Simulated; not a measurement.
Reaction: AgF (SMILES [Ag][F]) → AgF+ (parent SMILES [F][Ag], doublet) + e-
Each species at its own B3LYP-D3(BJ)/def2-TZVP minimum.

Total energies in hartree. Radicals and triplets start from unrestricted determinants; spin-orbit coupling is neglected. Correlated methods leave the cores frozen (noble-gas shells, and filled d and f shells in the p block). Past Kr the def2 sets carry scalar-relativistic core potentials. The T1 diagnostic reaches 0.024 in AgF and 0.039 in AgF+. The determinant of AgF+ (parent SMILES [F][Ag], doublet) is a saddle point of the SCF energy; a lower one exists, which strains HF and MP2. The doublet spin of AgF+ was assumed, and the ionisation energy is that to the state built on this determinant, which may not be the cation's ground state.

```csv
species,HF/def2-TZVPP,CCSD(T)/def2-TZVPP,HF/def2-QZVPP,CCSD(T)/def2-QZVPP,CCSDT(Q)/def2-TZVPP
1: AgF (SMILES [F][Ag]),-245.59068,-246.23116,-245.59908,-246.29902,-246.23129
"2: AgF+ (parent SMILES [F][Ag], doublet)",-245.26157,-245.83716,-245.26811,-245.89704,-245.83794
```

Work out the adiabatic ionisation energy (electronic) in eV: take Hartree-Fock from def2-QZVPP, extrapolate the CCSD(T) correlation energy as X^-3 (X = 3, 4), and add CCSDT(Q) - CCSD(T) in def2-TZVPP. 1 hartree = 27.211 eV.


Species 1: correlation (64·(-0.69994) - 27·(-0.64048))/37 = -0.74333; step -0.00013; E1 = -245.59908 + (-0.74333) + (-0.00013) = -246.34254
Species 2: correlation (64·(-0.62893) - 27·(-0.57559))/37 = -0.66785; step -0.00078; E2 = -245.26811 + (-0.66785) + (-0.00078) = -245.93674
-1·E1 +1·E2 = 0.40580 hartree = 11.04 eV.
